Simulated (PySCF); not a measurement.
Isomers of C5H4FN, mass 97.033 u with the commonest isotopes. Method: PBE0-D3(BJ)/def2-SVP geometry optimisation, gas phase in PySCF 2.14.0. One conformer each, none proved a minimum here; rigid rotors.

Task: Order these by rotational constant A, largest first.
A. 4-fluoropyridine (`Fc1ccncc1`)
B. `Fc1ccccn1` (2-fluoropyridine)
C. `C1=C([C@H](C1)C#N)F`

Result: A (6031 MHz), B (5907 MHz), C (4305 MHz).

Task: Order these by dipole moment, smallest first.
A. 2-fluoropyridine (`Fc1ccccn1`)
B. 3-fluoropyridine, `FC1=CC=CN=C1`
C. `N#C[C@H]1CC=C1F`
D. `FC1=CC=NC=C1` (4-fluoropyridine)

Result: D (0.86 D), B (1.98 D), A (3.11 D), C (4.03 D).

Task: Order these by radius of gyration √(Σ m r²/M), smallest first.
A. `N#C[C@H]1CC=C1F`
B. `Fc1ccncc1` (4-fluoropyridine)
C. `c1cccnc1F` (2-fluoropyridine)

Result: C (1.675 Å), B (1.695 Å), A (1.819 Å).

```json
{"SMILES": "N#C[C@H]1CC=C1F", "point group": "C1", "Ia (u·Å²)": "117.40", "Ib (u·Å²)": "217.15", "Ic (u·Å²)": "307.54", "κ": "-0.49", "μa (D)": "3.01", "μb (D)": "2.40", "μc (D)": "1.19"}
{"SMILES": "Fc1ccccn1", "point group": "Cs", "Ia (u·Å²)": "85.55", "Ib (u·Å²)": "186.79", "Ic (u·Å²)": "272.34", "κ": "-0.58", "μa (D)": "2.54", "μb (D)": "1.79", "μc (D)": "0.00"}
{"SMILES": "Fc1cccnc1", "point group": "Cs", "Ia (u·Å²)": "86.11", "Ib (u·Å²)": "191.16", "Ic (u·Å²)": "277.27", "κ": "-0.59", "μa (D)": "0.24", "μb (D)": "1.96", "μc (D)": "0.00"}
{"SMILES": "Fc1ccncc1", "point group": "C2v", "Ia (u·Å²)": "83.79", "Ib (u·Å²)": "195.15", "Ic (u·Å²)": "278.94", "κ": "-0.63", "μa (D)": "0.86", "μb (D)": "0.00", "μc (D)": "0.00"}
```

Time and hardware: 4 timed runs behind this (PBE0-D3(BJ)/def2-SVP geometry optimisation; inputs of 11 atoms) took 37 to 66 s of wall time each, on one thread of Arm Neoverse N1 or Intel Xeon Platinum 8259CL (where recorded). Some hosts were shared, so the times are rough.
